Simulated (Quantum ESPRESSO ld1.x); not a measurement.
Results of a calculation; reference values are marked as such.
The run below uses ld1.x (Quantum ESPRESSO 7.5).

```
 &input
    zed=19.0,
    iswitch=1,
    rel=0,
    dft='BLYP',
    config='[Ne] 3s2 3p2',
    verbosity='high',
    prefix='ld1',
    max_out_wfc=37,
    file_charge='ld1.rho',
 /
```

Command: `OMP_NUM_THREADS=1 ld1.x < ld1.in > ld1.out`

Output (excerpt):

```
     Program LD1 v.7.5 starts

     --------------------------- All-electron run ----------------------------

     atomic number is 19.00
     dft =BLYP   lsd =0 sic =0 latt =0  beta=0.20 tr2=1.0E-14
     Exchange-correlation= BLYP
                           (   1   3   1   3   0   0   0)
     mesh =1819 r(mesh) =  99.44065 a.u. xmin = -7.00 dx = 0.00800
     1 Ry =  13.60569312 eV

     n l     nl                  e(Ry)          e(Ha)          e(eV)
     1 0     1S 1( 2.00)    -264.377968401    -132.188984201  -3597.0455065
     2 0     2S 1( 2.00)     -32.076980127     -16.038490063   -436.4295479
     2 1     2P 1( 6.00)     -26.946521011     -13.473260505   -366.6260956
     3 0     3S 1( 2.00)      -7.859247638      -3.929623819   -106.9305115
     3 1     3P 1( 2.00)      -6.536878706      -3.268439353    -88.9387657

     final scf error:  1.4E-15 reached in  23 iterations

     Etot =   -1183.258578 Ry,    -591.629289 Ha,  -16099.053093 eV

     Ekin =    1182.235392 Ry,     591.117696 Ha,   16085.131949 eV
     Encl =   -2721.276623 Ry,   -1360.638312 Ha,  -37024.854641 eV
     Eh   =     417.752876 Ry,     208.876438 Ha,    5683.817432 eV
     Exc  =     -61.970223 Ry,     -30.985111 Ha,    -843.147832 eV
```

Run on one thread of a shared host, so times are rough (Intel(R) Xeon(R) Processor @ 2.60GHz): 0.4 s of CPU time, 1 s wall, 23 iterations on 1819 mesh points.
